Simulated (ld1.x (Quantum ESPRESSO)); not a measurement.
Which change was made? (Bk, TM)

ld1.x (Quantum ESPRESSO) 7.5 input, shortened:

```
&input
   title='Bk', zed=97., rel=2, dft='PZ', iswitch=3,
   config='[Rn] 5f8 6d1 7s2 7p0', rel_dist='average'
 /
 &inputp
   pseudotype=2, tm=.true., lloc=1,
   nlcc=.false.
 /
4
7S  1  0   2.00   0.00  3.35  3.35  0.0
6D  3  2   1.00   0.00  4.05  4.05  0.0
5F  4  3   8.00   0.00  1.00  1.00  0.0
6P  2  1   6.00   0.00  2.60  2.60  0.0
 &test
   configts(1)='5f8 6p6 6d1 7s2 7p0'
 /
```

Open shells are filled in proportion to 2j + 1 (rel_dist='average').

Cutoffs, loose and tight: the cutoffs (Ry, on a coarse ladder) from which the occupation-weighted sum of valence levels, in a spherical-Bessel basis at the reference potential, stays within 10 and 1 mRy of its value at 400 Ry. They do not see the model core or the augmentation charge, which bear on the density cutoff. Test errors are all-electron minus pseudo excitation energies from the reference, over the configurations 5f9 6p6 6d0 7s2 7p0; 5f9 6p6 6d0 7s1 7p0; 5f9 6p6 6d0 7s0 7p0; 5f7 6p6 6d0 7s0 7p0; 5f9 6p6 6d0.5 7s1.5 7p0; 5f9 6p6 6d0 7s0 7p2; 5f9 6p6 6d1 7s0 7p0; variants that change the core or the reference have their own tests. The largest error is taken over the tests solved by every variant that gives reliable tests at all, those not shown here included: 5f7 6p6 6d0 7s0 7p0; 5f9 6p6 6d0 7s0 7p0; 5f9 6p6 6d1 7s0 7p0.

The base gives: outcome: generated, misses its reference levels by 9.12 eV; bound ghosts: not determined; largest test error (meV): +395.

(1) After one change the result is: outcome: generated, misses its reference levels by 9.11 eV; bound ghosts: not determined; largest test error (meV): +399. Which change was it?
A. all radii scaled by about 0.79 (s 2.64, p 2.04, d 3.18, f 0.78 bohr)
B. all radii scaled by about 0.88 (s 2.94, p 2.28, d 3.54, f 0.88 bohr)
C. all radii scaled by about 1.03 (s 3.46, p 2.68, d 4.18, f 1.04 bohr)

## Answers

(1) C. The others give: all radii scaled by about 0.88 (s 2.94, p 2.28, d 3.54, f 0.88 bohr) → outcome: generated, misses its reference levels by 9.20 eV; bound ghosts: not determined; largest test error (meV): +263 | all radii scaled by about 0.79 (s 2.64, p 2.04, d 3.18, f 0.78 bohr) → outcome: generated, misses its reference levels by 9.26 eV; bound ghosts: not determined; largest test error (meV): -224.

Run times: 4 timed runs behind this took 4.5 to 10 s of wall time each, on one thread (processor not recorded).
